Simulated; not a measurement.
A set of 12 reactions (redistribution), with CCSD(T)/CBS values in kJ/mol:

```
                                                                                        reaction     ΔE
                                  `[CH3][AlH][SiH2]S` + `CCBO` → `CC[BH][AlH][CH3]` + `O[SiH2]S`   85.9
`F[SiH2]S[SiH](F)F` + `C=[CH][GeH]1[CH2][CH2]1` → `C=C[SiH2]S[SiH](F)F` + `[F][GeH]1[CH2][CH2]1`   80.1
               `[NH2][Ga]([NH2])[Br]` + `N[Si](N)(O)F` → `[NH2][Ga]([NH2])[F]` + `N[Si](N)(O)Br`  100.0
                                `[SeH][SiH2][SeH]` + `C[SiH2]P` → `P[Se][SiH2][SeH]` + `C[SiH3]`    2.5
       `[SiH3][Sb]([SiH3])[Cl]` + `FC1=C[SiH2]O1` → `[SiH3]C1=C[SiH2]O1` + `[F][Sb]([SiH3])[Cl]`  -53.0
                  `C[CH2][SbH][SiH3]` + `O[SiH2]C(F)F` → `C[CH2][SbH][OH]` + `FC(F)[SiH2][SiH3]`  117.5
                                           `C=C(O)B(C)N` + `N[SiH3]` → `CB(N)N` + `C=C(O)[SiH3]`  -19.2
 `C[O][Sn]([F])([F])[O]C` + `C[O][Y]([CH3])[F]` → `C[O][Sn]([F])([F])[F]` + `C[O][Y]([CH3])[O]C`   30.4
                    `C[O][AlH][SH]` + `[SiH3]CN[SiH2]Cl` → `[SiH3]C[NH][AlH][SH]` + `CO[SiH2]Cl`    3.8
           `F[Si]1([SiH3])[CH2][AlH]1` + `C=CB(C)Cl` → `C=CB(C)[SiH3]` + `F[Si]1(Cl)[CH2][AlH]1`   22.6
                                       `CC[SiH2]C` + `BC(O)[SiH3]` → `BC(O)[SiH2]C` + `CC[SiH3]`   -4.0
                       `CC(C)[O][Sn][OH]` + `[SiH3]O[Si]S` → `CC(C)[O][Sn][SH]` + `O[Si]O[SiH3]`  -88.7
```

Computed with an electronic-structure code on PBE0-D4/def2-TZVP structures; ΔE is electronic, products minus reactants. CBS: MP2 limit from def2 TZ/QZ plus the TZ coupled-cluster correction, frozen cores. This one scheme is used for every species. Functionals use def2-TZVPP. B3LYP here is the variant with VWN-RPA as its local correlation; programs differ in this. def2 core potentials past Kr. For Br, Ga, Ge, Sb, Se, Sn, Y outer-core shells are correlated without core-valence functions, which leaves a few kJ/mol of doubt a bond. Scalar relativity is left out up to krypton. Each species was taken in one conformer, which may not be the lowest.

Question: Give the mean, mean absolute and largest difference (level minus CCSD(T)/CBS, kJ/mol) for: PBE-D4, r2SCAN-D4, PBE0-D4, B3LYP-D4, ωB97X-V, ωB97M-V, r2SCAN, PBE0, B3LYP, HF/def2-TZVPP, MP2/def2-TZVPP, CCSD(T)/def2-TZVPP, HF/def2-QZVPP, CCSD/CBS(def2). (Estimate.)

Answer: The calculation gave: 
```
             level  mean  mean absolute  largest
            PBE-D4   0.2            8.0     16.9
         r2SCAN-D4   0.7            4.1     13.2
           PBE0-D4   1.9            6.1     25.6
          B3LYP-D4  -1.4            2.7    -10.7
           ωB97X-V  -0.7            3.7    -12.6
           ωB97M-V  -0.3            2.5     -9.2
            r2SCAN   0.8            4.2     12.8
              PBE0   2.1            6.4     23.5
             B3LYP  -0.9            2.9     -6.4
     HF/def2-TZVPP  -0.1            6.7     15.8
    MP2/def2-TZVPP   1.3            3.7     11.8
CCSD(T)/def2-TZVPP   1.0            2.6     11.2
     HF/def2-QZVPP  -1.2            6.3     15.4
    CCSD/CBS(def2)   0.0            1.1      2.8
```

The largest T1 diagnostic in the set is 0.016, for `CC(C)[O][Sn][OH]` (customary mark 0.02).

CCSD(T)/CBS is a level of theory with its own doubt, and the functionals carry their triple-zeta basis error, so these figures describe this set and don't rank the functionals.

Wall times of runs on species here (7 to 15 atoms): PBE-D4/def2-TZVPP single point (48 runs), 0.65 to 16 s each on 2 to 4 threads, plus one NVIDIA H100 GPU for 6 of the runs; r2SCAN-D4/def2-TZVPP single point (48 runs), 1.2 to 18 s each on 2 to 4 threads, plus one NVIDIA H100 GPU for 6 of the runs; B97M-V/def2-TZVPP single point (31 runs), 2 to 33 s each on 2 to 4 threads, plus one NVIDIA H100 GPU for one of the runs; CCSD(T)/def2-QZVPP single point (3 runs), 8 to 49 s each on 2 to 4 threads, plus one NVIDIA H100 GPU for 2 of the runs; PBE0-D4/def2-TZVP relaxation (48 runs), 2.9 s to 3.4 min each on 2 to 4 threads, plus one NVIDIA H100 GPU for 6 of the runs; PBE0-D4/def2-TZVP vibrational analysis (31 runs), 15 s to 7.7 min each on 2 to 4 threads, plus one NVIDIA H100 GPU for one of the runs. They ran on various AMD EPYC, Arm Neoverse and Intel Xeon processors (where recorded). Some hosts and some GPUs were shared with other jobs. The program was a development build.
